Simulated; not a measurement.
Reactions of `O[SiH]([SiH3])N[SiH3]`.

Computed with an electronic-structure code on PBE0-D4/def2-TZVP structures; ΔE is electronic, products minus reactants. CCSD(T)/CBS is the MP2 limit (def2-TZVPP, def2-QZVPP) plus CCSD(T) − MP2 in def2-TZVPP, frozen cores. This one scheme is used for every species. Functionals use def2-TZVPP. For Se outer-core shells are correlated without core-valence functions, which leaves a few kJ/mol of doubt a bond. Scalar relativity is left out up to krypton. One conformer a species, not always the lowest.

| reaction | r2SCAN-D4 (kJ/mol) | ωB97M-V (kJ/mol) | CCSD/CBS(def2) (kJ/mol) |
| --- | --- | --- | --- |
| `O[SiH]([SiH3])N[SiH3]` + PH₃ → `O[SiH]([SiH3])P` + `N[SiH3]` | 45 | 53 | 51 |
| `O[SiH]([SiH3])N[SiH3]` + `O[SiH3]` → `O[SiH]([SiH3])O[SiH3]` + `N[SiH3]` | -50 | -48 | -51 |
| `O[SiH]([SiH3])N[SiH3]` + `N=CF` → `F/C=N/[SiH3]` + `O[SiH2]N[SiH3]` | -51 | -58 | -57 |
| `O[SiH]([SiH3])N[SiH3]` + `[AlH2][SeH]` → `[AlH2][Se][SiH3]` + `O[SiH2]N[SiH3]` | -67 | -73 | -75 |
| `O[SiH]([SiH3])N[SiH3]` → `[SiH3]N[SiH3]` + `O[SiH]` | 220 | 190 | 195 |
| `O[SiH]([SiH3])N[SiH3]` → `N[SiH2]O[SiH2][SiH3]` | -58 | -57 | -58 |
| `O[SiH]([SiH3])N[SiH3]` → `O[SiH2]N[SiH3]` + `[SiH2]` | 253 | 221 | 221 |
| `O[SiH]([SiH3])N[SiH3]` + H₂ → `O[SiH2]N[SiH3]` + SiH₄ | -21 | -32 | -35 |
| `O[SiH]([SiH3])N[SiH3]` + H–F → `O[SiH](F)N[SiH3]` + SiH₄ | -173 | -179 | -176 |
| `O[SiH]([SiH3])N[SiH3]` → `N[Si](O)([SiH3])[SiH3]` | 52 | 63 | 63 |

(1) Give the CCSD(T)/CBS values in the same order. (Estimate.)

Largest T1 diagnostic: 0.016, for `O[SiH]`.

## Answers

(1) The program gave: 50, -49, -54, -74, 200, -56, 228, -28, -171, 61 kJ/mol.

Wall times of runs on species here (2 to 14 atoms): PBE0-D4/def2-TZVPP single point (20 runs), 0.05 to 10 s each on 2 to 4 threads, plus one NVIDIA H100 GPU for 3 of the runs; PBE0-D4/def2-TZVP vibrational analysis (14 runs), 0.15 s to 2.8 min each on 2 to 4 threads, plus one NVIDIA H100 GPU for one of the runs. They ran on various AMD EPYC and Arm Neoverse processors (where recorded). Some hosts and some GPUs were shared, and the program was a development build.
